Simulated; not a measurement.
The gradient vanishes at this geometry of LiO3.

```xyz
4

O     -0.3508    -0.2922    -0.0001
O      0.9737     0.2905     0.0000
Li    -0.1197     1.6306     0.0000
O     -0.4052    -1.5723     0.0001
```
Charge 0, spin multiplicity 2.

Task: A frequency calculation with B3LYP (VWN5)-D3(BJ)/def2-TZVP, unrestricted follows. What does it show?

Result: First-order saddle, 103i cm⁻¹. Modes (cm⁻¹): 103i, 188, 556, 674, 840, 1197. The lowest imaginary mode moves mainly O1, Li3, O4. Stepping along it and relaxing lowers the energy by 19.0 kcal/mol: the atoms rearrange to a network that is planar, 5 bonds (1 Li with 3 neighbours, 2 O with 2 neighbours, 1 O with 3 neighbours), and the point group is then C2v (minimum). The finite-difference Hessian keeps the D3 coordination weights fixed. At the final point <S²> = 0.75. The multiplicity was held at 2; other spin states were not compared, and one may lie lower.
